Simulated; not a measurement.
# Molecular dynamics of CO2

Input:

```yaml
accuracy: low
crystal:
  lattice:
    - [8.014557, 0.0, 0.0]
    - [0.0, 8.014557, 0.0]
    - [0.0, 0.0, 8.014557]
  atoms:
    - { symbol: C, position: [0.29887597, 0.19862477, 0.9639405] }
    - { symbol: O, position: [0.24451231, 0.21546108, 1.09843656] }
    - { symbol: O, position: [0.35325348, 0.18193615, 0.82947101] }
    - { symbol: C, position: [0.28943815, 0.54370702, 0.64306969] }
    - { symbol: O, position: [0.23233311, 0.56419767, 0.77589843] }
    - { symbol: O, position: [0.34671523, 0.52299702, 0.51032681] }
    - { symbol: C, position: [0.79146221, 0.8117624, 0.38865863] }
    - { symbol: O, position: [0.90130905, 0.81987077, 0.29286304] }
    - { symbol: O, position: [0.68145945, 0.80387232, 0.4843455] }
    - { symbol: C, position: [0.83216177, 0.3219357, 0.37099071] }
    - { symbol: O, position: [0.89250329, 0.43609975, 0.43930934] }
    - { symbol: O, position: [0.77167497, 0.20769957, 0.30319808] }
    - { symbol: C, position: [0.8086517, 0.72345876, 0.91823822] }
    - { symbol: O, position: [0.89371614, 0.81795385, 0.84659868] }
    - { symbol: O, position: [0.72294434, 0.62871436, 0.98923989] }
    - { symbol: C, position: [0.31019775, 0.87767676, 0.32654695] }
    - { symbol: O, position: [0.2563771, 0.91574005, 0.45680523] }
    - { symbol: O, position: [0.36412928, 0.83994582, 0.19616691] }
basis:
  ecutwfc: 420.0
kpoints:
  mp_grid: { grid: [1, 1, 1] }
hamiltonian:
  xc: pbe
  dispersion: d3bj
scf:
  occupations: { method: fermi_dirac, width: 0.02 }
  lower_state_search: "off"
md:
  timestep: 1
  n_steps: 280
  ensemble: nvt_langevin
  temperature: 300.0
  initial_velocities: maxwell_boltzmann
  seed: 211305
  friction: 0.02
```

Run as:

```bash
$ dft run input.yaml --threads 1 --pin off --max-ram 3072MiB --backend cpu --events-out ev --progress --plain --runs-dir out
```

It starts from a relaxed structure.

Output, in part (step lines):

```
md step     0: t =     0.00 fs  T =   283.3 K  F+E_penalty+E_count = -8309.87644952 eV  E_kin = 0.659226 eV  (9 SCF iters)
md step     1: t =     1.00 fs  T =   260.8 K  F+E_penalty+E_count = -8309.86654977 eV  E_kin = 0.606767 eV  (8 SCF iters)
md step     2: t =     2.00 fs  T =   235.3 K  F+E_penalty+E_count = -8309.84017955 eV  E_kin = 0.547475 eV  (8 SCF iters)
md step     3: t =     3.00 fs  T =   216.6 K  F+E_penalty+E_count = -8309.80290730 eV  E_kin = 0.503886 eV  (8 SCF iters)
md step     4: t =     4.00 fs  T =   210.1 K  F+E_penalty+E_count = -8309.76273356 eV  E_kin = 0.488860 eV  (8 SCF iters)
md step     5: t =     5.00 fs  T =   215.1 K  F+E_penalty+E_count = -8309.72541167 eV  E_kin = 0.500402 eV  (6 SCF iters)
md step     6: t =     6.00 fs  T =   223.6 K  F+E_penalty+E_count = -8309.69826309 eV  E_kin = 0.520221 eV  (7 SCF iters)
md step     7: t =     7.00 fs  T =   220.1 K  F+E_penalty+E_count = -8309.68532564 eV  E_kin = 0.512201 eV  (6 SCF iters)
[... lines left out ...]
md step   279: t =   279.00 fs  T =   241.1 K  F+E_penalty+E_count = -8309.24810580 eV  E_kin = 0.560886 eV  (6 SCF iters)
md step   280: t =   280.00 fs  T =   271.2 K  F+E_penalty+E_count = -8309.25652435 eV  E_kin = 0.630955 eV  (8 SCF iters)
```

The steps, from the saved trajectory:

```tsv
time (fs)	T (K)	potential energy less start (eV)
0.0	283	0.000
9.0	216	0.190
18.0	237	0.213
27.0	194	0.185
36.0	185	0.248
45.0	244	0.273
54.0	250	0.288
63.0	240	0.359
72.0	236	0.419
81.0	286	0.249
90.0	202	0.455
99.0	292	0.429
108.0	280	0.497
117.0	281	0.522
126.0	330	0.560
135.0	292	0.735
144.0	252	0.578
153.0	311	0.480
162.0	324	0.543
171.0	381	0.406
180.0	365	0.480
189.0	295	0.503
198.0	362	0.362
207.0	272	0.398
216.0	266	0.541
225.0	340	0.450
234.0	343	0.475
243.0	326	0.464
252.0	282	0.494
261.0	285	0.480
270.0	269	0.582
279.0	241	0.628
```

All steps were run. A run of 0.28 ps of so small a system gives no equilibrium averages. Limits of this set-up: coarse k mesh, low accuracy level.

Mean squared displacements from the first frame to the last, about the centre of mass: C 0.14 Å², O 0.48 Å².

Last frame:

```xyz
18
Lattice="8.0146 0.0000 0.0000 0.0000 8.0146 0.0000 0.0000 0.0000 8.0146" Properties=species:S:1:pos:R:3
C 2.585 1.461 7.399
O 2.191 1.581 8.507
O 2.913 1.389 6.282
C 2.132 4.621 4.732
O 1.032 4.481 5.146
O 3.175 4.807 4.288
C 6.543 6.509 2.953
O 7.705 6.478 2.773
O 5.402 6.644 3.226
C 6.653 2.370 3.179
O 6.466 3.342 3.853
O 6.866 1.382 2.569
C 6.122 5.777 7.504
O 6.670 6.096 6.502
O 5.606 5.401 8.469
C 2.795 7.126 2.681
O 2.264 7.319 3.690
O 3.038 6.859 1.563
```

The run took 10 min on 1 thread of Arm Neoverse V2, with other jobs on the host, peak memory 0.56 GiB.
